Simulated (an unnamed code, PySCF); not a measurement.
Process, species as SMILES: [CH3][Ge]([CH3])([F])[F] [difluoro(dimethyl)germane] → [CH2][Ge]([CH3])([F])[F] + H atom (the C-H bond at the site shown breaks; other sites are not compared here)
Structures are relaxed separately at B3LYP-D3(BJ)/def2-TZVP in the unnamed code, one conformer each, not searched for the lowest. Frequencies are from the unnamed code or PySCF.
Geometry of the first species:
SMILES: [Ge]([CH3])([CH3])([F])[F]
```xyz
11

C      1.7168    -0.8963    -0.2090
Ge     0.0006    -0.0193    -0.0034
C     -1.6619    -1.0085    -0.1233
F      0.0121     0.8091     1.5363
F     -0.0722     1.2792    -1.1719
H      1.7847    -1.3578    -1.1936
H      2.5071    -0.1546    -0.1049
H      1.8392    -1.6616     0.5566
H     -2.4934    -0.3207     0.0220
H     -1.7489    -1.4751    -1.1039
H     -1.6945    -1.7789     0.6463
```
Charge 0, spin multiplicity 1.

Wanted: bond dissociation energy (enthalpy at 298 K, with B3LYP-D3(BJ) rigid-rotor harmonic-oscillator terms), in kcal/mol. Cores are frozen in the correlated levels unless marked. Open shells are spin-unrestricted. Spin-orbit coupling is left out. Frozen are the shells of the preceding noble gas and the d and f shells that filled before the atom's block. Non-relativistic. CBS(X,Y): correlation extrapolated as X^-3; Hartree-Fock from the larger set.

```
level                                program  bond dissociation energy (kcal/mol)
----------------------------  --------------  -----------------------------------
BLYP-D3(BJ)/def2-TZVPD       unnamed + dftd3                                101.3
r2SCAN-D3(BJ)/def2-TZVPD     unnamed + dftd3                                  ___
PBE0-D3(BJ)/def2-TZVPD       unnamed + dftd3                                100.7
PBE0/def2-QZVPP                      unnamed                                100.6
BHLYP/def2-TZVPD                     unnamed                                  ___
wB97X-V/def2-TZVPD                   unnamed                                103.3
RPA@PBE/cc-pVTZ                      unnamed                                  ___
SCS-MP2/STO-3G                       unnamed                                116.0
SCS-MP2/6-31G                        unnamed                                 92.5
CCSD(T)/CBS(cc-pVTZ,cc-pVQZ)         unnamed                                  ___
```

**Question.** Some entries are withheld; supply them.

**Answer.** 
- r2SCAN-D3(BJ)/def2-TZVPD, bond dissociation energy (kcal/mol): 99.1
- BHLYP/def2-TZVPD, bond dissociation energy (kcal/mol): 100.0
- RPA@PBE/cc-pVTZ, bond dissociation energy (kcal/mol): 101.1
- CCSD(T)/CBS(cc-pVTZ,cc-pVQZ), bond dissociation energy (kcal/mol): 103.9
